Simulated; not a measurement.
`B[SiH]1CC1=C` at its PBE0-D4/def2-TZVP geometry, where that method's forces vanish. Total charge 0; spin multiplicity 1.

| atom | x (Å) | y (Å) | z (Å) |
| --- | --- | --- | --- |
| B1 | -1.570 | -1.298 | -1.116 |
| Si2 | -0.646 | -0.774 | 0.532 |
| C3 | 1.239 | -0.495 | 0.415 |
| C4 | 0.430 | 0.727 | 0.325 |
| C5 | 0.564 | 2.029 | 0.168 |
| H6 | -2.687 | -1.721 | -1.153 |
| H7 | -0.978 | -1.144 | -2.143 |
| H8 | -1.155 | -1.009 | 1.904 |
| H9 | 1.797 | -0.652 | 1.336 |
| H10 | 1.755 | -0.842 | -0.477 |
| H11 | 1.546 | 2.489 | 0.071 |
| H12 | -0.295 | 2.690 | 0.138 |

Problem. For each bond, give half the difference of the two atoms' forces along it (eV/Å; positive pushes the atoms apart) under PBE-D4, r2SCAN-D4, B3LYP-D4, ωB97M-V in def2-TZVPP. (Estimate.)

Solution. The calculation gave: 
```json
{"bond": "B1–Si2", "length (Å)": "1.960", "PBE-D4": "-0.32", "r2SCAN-D4": "-0.12", "B3LYP-D4": "0.04", "ωB97M-V": "0.18"}
{"bond": "B1–H6", "length (Å)": "1.194", "PBE-D4": "0.12", "r2SCAN-D4": "-0.01", "B3LYP-D4": "-0.10", "ωB97M-V": "-0.13"}
{"bond": "B1–H7", "length (Å)": "1.195", "PBE-D4": "0.11", "r2SCAN-D4": "0.00", "B3LYP-D4": "-0.09", "ωB97M-V": "-0.12"}
{"bond": "Si2–C3", "length (Å)": "1.910", "PBE-D4": "0.30", "r2SCAN-D4": "0.17", "B3LYP-D4": "0.19", "ωB97M-V": "0.03"}
{"bond": "Si2–C4", "length (Å)": "1.858", "PBE-D4": "0.19", "r2SCAN-D4": "0.09", "B3LYP-D4": "0.09", "ωB97M-V": "-0.03"}
{"bond": "Si2–H8", "length (Å)": "1.482", "PBE-D4": "0.07", "r2SCAN-D4": "-0.02", "B3LYP-D4": "-0.12", "ωB97M-V": "-0.15"}
{"bond": "C3–C4", "length (Å)": "1.468", "PBE-D4": "-0.19", "r2SCAN-D4": "-0.06", "B3LYP-D4": "0.15", "ωB97M-V": "0.34"}
{"bond": "C3–H9", "length (Å)": "1.088", "PBE-D4": "0.10", "r2SCAN-D4": "-0.02", "B3LYP-D4": "-0.10", "ωB97M-V": "-0.13"}
{"bond": "C3–H10", "length (Å)": "1.087", "PBE-D4": "0.10", "r2SCAN-D4": "-0.02", "B3LYP-D4": "-0.10", "ωB97M-V": "-0.13"}
{"bond": "C4–C5", "length (Å)": "1.318", "PBE-D4": "0.30", "r2SCAN-D4": "0.16", "B3LYP-D4": "0.03", "ωB97M-V": "-0.05"}
{"bond": "C5–H11", "length (Å)": "1.089", "PBE-D4": "0.06", "r2SCAN-D4": "-0.04", "B3LYP-D4": "-0.07", "ωB97M-V": "-0.10"}
{"bond": "C5–H12", "length (Å)": "1.084", "PBE-D4": "-0.01", "r2SCAN-D4": "-0.07", "B3LYP-D4": "-0.06", "ωB97M-V": "-0.03"}
```

B3LYP here is the variant with VWN-RPA as its local correlation; programs differ in this.

Program: an electronic-structure code.

Wall times of runs on this molecule (12 atoms): PBE0-D4/def2-TZVPP single point, 2.4 s; PBE-D4/def2-TZVPP single point, 2.4 s; B3LYP-D4/def2-TZVPP single point, 3.9 s; r2SCAN-D4/def2-TZVPP single point, 4.1 s; wB97M-V/def2-TZVPP single point, 9 s; PBE0-D4/def2-TZVP relaxation, 25 s. They ran on 4 threads of Arm Neoverse V2. The hosts were shared with other jobs. The program was a development build.
